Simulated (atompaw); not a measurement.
Logarithmic derivatives: praseodymium, PAW (atompaw)

atompaw 4.2.0.5 input, output lines left out:

```
Pr 59
GGA-PBE scalarrelativistic loggrid 2001 logderivrange -5 5 251
6 6 5 4 0 0
6 0 1.5
6 1 0.5
5 2 1
4 3 2
0 0 0
c
c
c
c
v
v
c
c
c
v
v
c
c
v
c
2
3.00 2.75 2.55 1.95
n
n
y
0.35
n
bloechl sinc
bessel
```

The phase is arctan(r·u′/u) with u = r·R(r), unwrapped; energies in Ry, scanned from -5 to 5 Ry. A pole is an energy at which the radial function vanishes at the test radius. The pseudo phase is shifted by a multiple of π to meet the all-electron one at the reference energy, and phase errors are pseudo minus all-electron; the curves can meet again beyond the range given. Levels narrower than the energy grid can be missing from the lists of poles.

| channel | radius (bohr) | reference energy (Ry) | poles, all-electron | poles, pseudo | unbroken range about the reference energy with phases within 0.05 rad | phase error 1 Ry above the reference energy (rad) |
| --- | --- | --- | --- | --- | --- | --- |
| s | 3.02 | -0.30 | -3.07, 2.56 | -3.07, 2.44 | below 3.8 | -0.005 |
| p | 3.02 | -0.12 | -1.62, 3.77 | -1.62, 3.72 | the whole range | -0.002 |
| d | 3.02 | -0.26 | 0.50 | 0.50, 1.74 | below 1.4 | -0.001 |

Phases in the s channel:

| E (Ry) | all-electron | pseudo |
| --- | --- | --- |
| -5.00 | 1.399 | 1.399 |
| -4.52 | 1.385 | 1.385 |
| -4.04 | 1.362 | 1.361 |
| -3.56 | 1.304 | 1.304 |
| -3.08 | -1.562 | -1.562 |
| -2.60 | -1.755 | -1.756 |
| -2.12 | -1.806 | -1.807 |
| -1.64 | -1.860 | -1.861 |
| -1.16 | -1.941 | -1.942 |
| -0.68 | -2.097 | -2.097 |
| -0.20 | -2.518 | -2.518 |
| 0.28 | -3.638 | -3.642 |
| 0.76 | -4.298 | -4.303 |
| 1.24 | -4.514 | -4.520 |
| 1.72 | -4.616 | -4.623 |
| 2.20 | -4.678 | -4.687 |
| 2.68 | -4.723 | -4.736 |
| 3.16 | -4.761 | -4.783 |
| 3.64 | -4.799 | -4.836 |
| 4.12 | -4.842 | -4.917 |
| 4.60 | -4.900 | -5.098 |

Cost: the atompaw run behind this needed 14 s (wall time) on one thread (processor not recorded).
